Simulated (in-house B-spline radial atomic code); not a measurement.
Ionisation energies with and without relativity, with size and susceptibility from the Dirac run. Dirac energy differences include first-order Breit, QED and recoil terms. NIST's values go from ground level to ground level; the uncertainty of those that are theory runs from under 0.1 % in few-electron ions to several per cent in heavy many-electron ones. Computed with an all-electron radial atomic-structure program (B-spline basis): non-relativistic Hartree-Fock and Dirac-Hartree-Fock, averages of the configuration (point nuclei without relativity, finite nuclei with it).

For ions that NIST doesn't list, the configuration is carried over from the isoelectronic series.

```csv
ion,configuration,configuration after,ionisation non-relativistic (eV),ionisation Dirac Breit and QED (eV),tabulated value (eV),radius at density 0.001 (bohr),diamagnetic susceptibility (10⁻⁶ cm³/mol)
Cl+,[Ne] 3s2 3p4,[Ne] 3s2 3p3,24.320,24.303,23.81364,3.566,-16.374
Gd+,[Xe] 4f7 5d1 6s1,[Xe] 4f7 5d1,10.443,11.089,12.076,4.652,-47.79
Dy+,[Xe] 4f10 6s1,[Xe] 4f10,10.157,10.764,11.647,4.486,-43.902
Ho+,[Xe] 4f11 6s1,[Xe] 4f11,10.250,10.891,11.781,4.463,-43.096
Rn+,[Xe] 4f14 5d10 6s2 6p5,[Xe] 4f14 5d10 6s2 6p4,19.381,19.780,18.99,4.285,-51.631
Pu+,[Rn] 5f6 7s1,[Rn] 5f6,9.214,10.652,11.5,4.626,-59.653
Es+,[Rn] 5f11 7s1,[Rn] 5f11,9.609,11.383,12.2,4.45,-54.707
Rg+,[Rn] 5f14 6d9 7s1,[Rn] 5f14 6d7 7s2,-,-,-,4.053,-54.282
```

Run times: 31 timed runs behind this took 0.03 to 3.8 s of wall time each (median 0.9 s), on one thread (processor not recorded).
